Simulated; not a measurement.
Consider the formal loss of a carbene: `[CH3][GeH]([SiH3])[SH]` → `[CH2]` (triplet) + `[SiH3][GeH2][SH]`.

Program: an electronic-structure code. Geometries: PBE0-D4/def2-TZVP. ΔE: electronic, gas phase. CCSD(T)/CBS adds triple-zeta CCSD(T) − MP2 to the extrapolated MP2 energy (def2 sets, frozen cores). This one scheme is used for every species. Functionals use def2-TZVPP. Triplets are unrestricted, without spin–orbit coupling. For Ge outer-core shells are correlated without core-valence functions, which leaves a few kJ/mol of doubt a bond. Scalar relativity is left out up to krypton. Each species was taken in one conformer, which may not be the lowest.

CCSD(T)/CBS gives +4.90 eV.

(1) Another level gave +4.66 eV. Which?
A. HF/def2-TZVPP
B. PBE0-D4/def2-TZVPP
C. PBE-D4/def2-TZVPP
D. CCSD/def2-TZVPP

Largest T1 diagnostic among the species: 0.012.

Results:

(1) D. CCSD/def2-TZVPP 4.66, PBE-D4 4.94, HF/def2-TZVPP 3.29, PBE0-D4 4.85 eV.

The D4 term adds +0.13 eV with B3LYP and +0.07 eV with PBE0; it sums over pairs of atoms, weighted by their polarisabilities, and B3LYP, whose exchange is more repulsive, gets the larger term. In def2-TZVPP, CCSD(T) changes the Hartree–Fock value by +1.49 eV (the triples alone add +0.13 eV) and MP2 changes it by +1.67 eV. From PBE to PBE0 (25 % exact exchange), in def2-TZVPP and without D4, ΔE moves by −0.08 eV.

B3LYP here is the variant with VWN-RPA as its local correlation; programs differ in this.

CCSD(T)/CBS has its own doubt, a few kJ/mol and more with outer-core shells, so smaller differences from it don't rank the levels.

Wall times of runs on species here (3 to 12 atoms): PBE-D4/def2-TZVPP single point (3 runs), 0.5 to 3.6 s each on 2 to 4 threads; PBE0-D4/def2-TZVPP single point (3 runs), 0.5 to 4.4 s each on 2 to 4 threads; PBE0-D4/def2-TZVP vibrational analysis (2 runs), 1.9 s to 2.8 min each on 2 threads; CCSD(T)/def2-TZVPP single point (3 runs), 1 s to 3.3 min each on 2 to 4 threads. They ran on various AMD EPYC and Intel Xeon processors. The hosts were shared, and the program was a development build.
